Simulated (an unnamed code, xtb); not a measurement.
**C2H6MgSn: where a starting geometry ends**

The starting geometry of this gas-phase singlet was built from a drawn formula by distance geometry and a force field; its bonds are those of `C/[CH]=[SnH]/[MgH]`.

```yaml
atoms:
  - { symbol: C, position_ang: [-2.2244, 0.2253, 0.2694] }
  - { symbol: C, position_ang: [-0.9798, -0.6468, 0.5712] }
  - { symbol: Mg, position_ang: [1.4835, -3.9014, 0.1823] }
  - { symbol: Sn, position_ang: [-0.8724, -2.3721, -0.2256] }
  - { symbol: H, position_ang: [-2.1406, 1.1978, 0.8633] }
  - { symbol: H, position_ang: [-2.3237, 0.4476, -0.7542] }
  - { symbol: H, position_ang: [-3.0826, -0.3250, 0.6915] }
  - { symbol: H, position_ang: [-0.2189, -0.2738, 1.2012] }
  - { symbol: H, position_ang: [-2.1669, -2.9965, -1.2519] }
  - { symbol: H, position_ang: [2.9228, -4.8528, 0.4517] }
```

**Question.** Where would you expect an optimisation with r2SCAN-D4/def2-SVP to take it?

**Answer.** It keeps its bonds, and is `C/[CH]=[SnH]/[MgH]`.

The energy falls by 0.52 eV over 6 steps:

```json
{"step": "1", "E − E(last) (eV)": "0.520"}
{"step": "2", "E − E(last) (eV)": "0.070"}
{"step": "3", "E − E(last) (eV)": "0.008"}
{"step": "4", "E − E(last) (eV)": "0.002"}
{"step": "5", "E − E(last) (eV)": "0.000"}
{"step": "6", "E − E(last) (eV)": "0.000"}
```

Final geometry (Å):

```xyz
10

C    -2.2240    0.2420    0.3310
C    -1.0448   -0.6675    0.5122
Mg    1.4998   -3.9468    0.1851
Sn   -0.7522   -2.5109   -0.2473
H    -2.1022    1.1909    0.8774
H    -2.3965    0.4969   -0.7304
H    -3.1659   -0.2173    0.6813
H    -0.2331   -0.2868    1.1482
H    -2.1043   -2.9586   -1.2235
H     2.9200   -4.8395    0.4649
```

From the same start GFN2-xTB ends elsewhere, differing in C2–Mg3 (2.27 against 4.16 Å here).

No frequencies were run, so the end isn't proven a minimum. Atoms past krypton carry core potentials, without spin–orbit terms. Run with the unnamed code, 15 s on 2 threads of Intel(R) Xeon(R) Processor @ 2.70GHz (shared host).
